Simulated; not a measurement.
The numbers below are computed, except where a source is named.
Exchange energies: the exact (Fock) value of the Kohn-Sham orbitals and density-functional approximations, as 100 (|E| - |E exact|)/|E exact|, negative where the magnitude is too small. Species: Mg+ [Ne] 3s1; Bk87+ [Ne]; Cd [Kr] 4d10 5s2; Ba [Xe] 6s2; Bi4+ [Xe] 4f14 5d10 6s1. Level of theory: non-relativistic Kohn-Sham, PBE, spin-polarised, spherical densities, point nucleus (a radial shooting solver on a logarithmic mesh with Libxc functionals). Every spin shell is full or empty, so the densities are truly spherical. Functionals are evaluated on that one density, not self-consistently.

functional,Mg+,Bk87+,Cd,Ba,Bi4+
exact (hartree),-15.8192,-164.358,-148.776,-189.055,-365.116
LDA,-8.57,-8.06,-4.89,-4.65,-3.77
PBEsol,-3.63,-3.78,-2.26,-2.18,-1.80
revPBE,+0.08,-0.59,-0.25,-0.30,-0.28
RPBE,+0.25,-0.48,-0.19,-0.25,-0.25
AM05,-7.35,-6.97,-4.55,-4.35,-3.58
SOGGA,-3.68,-3.85,-2.27,-2.19,-1.81
B86b,+0.23,-0.46,+0.04,-0.01,-0.03
G96,+0.19,-0.11,+0.38,+0.36,+0.44
revTPSS,-0.18,-1.01,-0.88,-0.94,-0.92
SCAN,+0.37,+0.24,+0.21,+0.13,+0.03
r2SCAN,+0.17,-0.06,-0.07,-0.14,-0.20
MS2,+0.33,-0.41,-0.54,-0.62,-0.69
Tao-Mo,+0.15,-0.80,-0.76,-0.83,-0.86
TASK,-2.74,-2.05,-2.25,-2.22,-1.79
MVS,-0.08,-0.32,+0.09,+0.04,+0.07

Time and hardware: 5 timed runs behind this took 0.08 to 0.27 s of wall time each (median 0.21 s), on one thread (processor not recorded).
